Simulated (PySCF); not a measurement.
Spectrum to structure. Theory: TDDFT CAM-B3LYP/def2-SVPD, vertical, gas phase, core orbitals frozen in the response (PySCF 2.14.0, density-fitted response routines). Geometries: PBE0-D3(BJ)/def2-SVP, one conformer each.

```csv
state,λ (nm),f
S1,207.1,0.0000
S2,198.5,0.0029
S3,198.4,0.0014
S4,159.9,0.145
S5,156.6,0.013
S6,154.9,0.079
S7,150.7,0.0076
S8,146.4,0.017
S9,145.9,0.024
S10,143.7,0.025
```

Orbital energies (eV): HOMO-3 -11.04, HOMO-2 -10.35, HOMO-1 -9.46, HOMO -9.35, LUMO 0.91, LUMO+1 1.20, LUMO+2 1.45.

Problem. Which structure fits? All have the formula C4H8Si.
A. `C=C[C@H]1C[SiH2]1`
B. `C=C[SiH]1CC1`
C. `C#C[SiH2]CC`

Solution. C. Its S1, at 5.99 eV, is the highest among the candidates; the nearest of the others has S1 at 5.64 eV. S1 is HOMO-1→LUMO (37%), HOMO→LUMO+1 (34%), HOMO-1→LUMO+2 (8%). Löwdin shares by element: HOMO carbon 74% or more, silicon 10% (atoms not listed hold the other 16%); LUMO carbon 45% or more, silicon 22% (atoms not listed hold the other 33%). At the same level the other candidates give, for their lowest levels:
- `C=C[SiH]1CC1`: 234 nm (f 0.198); 198 nm (f 0.009); 192 nm (f 0.000); 188 nm (f 0.005); 180 nm (f 0.061); T1 3.71 eV; HOMO -7.75, LUMO 0.24 eV
- `C=C[C@H]1C[SiH2]1`: 220 nm (f 0.292); 204 nm (f 0.033); 197 nm (f 0.098); 190 nm (f 0.008); 183 nm (f 0.038); T1 3.95 eV; HOMO -7.55, LUMO 0.79 eV

Conformer computed: `[CH:1]#[C:2][SiH2:3][CH2:4][CH3:5]`: C2–Si3–C4–C5 58°.
Triplets come from the Tamm–Dancoff approximation.

Run times: 3 timed runs behind this (TDDFT CAM-B3LYP/def2-SVPD; inputs of 13 atoms) took 70 to 94 s of wall time each, on one thread of Arm Neoverse N1 or Arm Neoverse V1. The hosts were shared with other jobs, which can slow a run.
